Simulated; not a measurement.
Cost and result for the atomization energy of `OC(F)O[SiH2]F` (10 atoms, 9 bonds).

Z-matrix (Å, degrees):
```
C
F 1 1.382
O 1 1.377 2 107.7
O 1 1.351 2 110.5 3 121.3
H 1 1.092 2 106.9 3 -120.9
Si 3 1.644 1 127.5 2 -48.0
H 4 0.965 1 108.3 2 -73.9
F 6 1.593 3 109.1 1 -57.6
H 6 1.475 3 112.2 1 61.3
H 6 1.474 3 105.0 1 -174.5
```

The species carries charge 0 and has multiplicity 1. Geometry: relaxed with PBE0-D4/def2-TZVP. It is one conformer, not always the lowest. Program: an electronic-structure code. All runs use 4 threads of an Intel Xeon Platinum 8488C on a shared host. Times are those of one run each, without the atoms' runs, and a repeat can differ threefold. Electronic energies, without spin–orbit coupling; frozen cores. CCSD(T)/CBS adds CCSD(T) − MP2 in def2-TZVPP to the MP2 limit, and its time is that of the two runs behind it. T1 = 0.012. B3LYP takes the VWN-RPA correlation (the form of Gaussian; ORCA's B3LYP/G).

CCSD(T)/CBS is a level of theory with its own doubt, some kJ/mol a heavy atom from the limit and from the frozen cores, so smaller differences don't rank the functionals.

```csv
level,functions,wall time,atomization (kJ/mol),difference from CCSD(T)/CBS,per bond
PBE-D4/def2-TZVPP (with forces),253,1.9 s,3989.6,64.7,7.2
PBE0-D4/def2-TZVPP,253,2.2 s,3876.8,-48.1,-5.4
r2SCAN-D4/def2-TZVPP (with forces),253,3.1 s,3918.4,-6.5,-0.7
B3LYP-D4/def2-TZVPP (with forces),253,3.3 s,3883.6,-41.3,-4.6
B2PLYP/def2-TZVPP,253,4.5 s,3863.7,-61.2,-6.8
ωB97X-V/def2-TZVPP,253,4.6 s,3923.5,-1.4,-0.2
ωB97M-V/def2-TZVPP (with forces),253,8 s,3922.4,-2.5,-0.3
MP2/def2-QZVPP,475,21 s,4005.7,80.8,9.0
CCSD(T)/def2-TZVPP,253,2.6 min,3806.3,-118.6,-13.2
CCSD(T)/CBS(def2),–,3 min,3924.9,0.0,0.0
```

In def2-TZVPP, CCSD(T) changes the Hartree–Fock value by +1055.4 kJ/mol (the triples alone add +66.3 kJ/mol) and MP2 changes it by +1183.4 kJ/mol; breaking electron pairs costs correlation energy, which Hartree–Fock lacks. From PBE to PBE0 (25 % exact exchange), in def2-TZVPP and without D4, the atomization energy moves by −109.9 kJ/mol: exact exchange takes away binding that semilocal exchange gives to molecules. The D4 term adds +28.9 kJ/mol with B3LYP and +15.1 kJ/mol with PBE0; it sums over pairs of atoms, weighted by their polarisabilities, and B3LYP, whose exchange is more repulsive, gets the larger term.
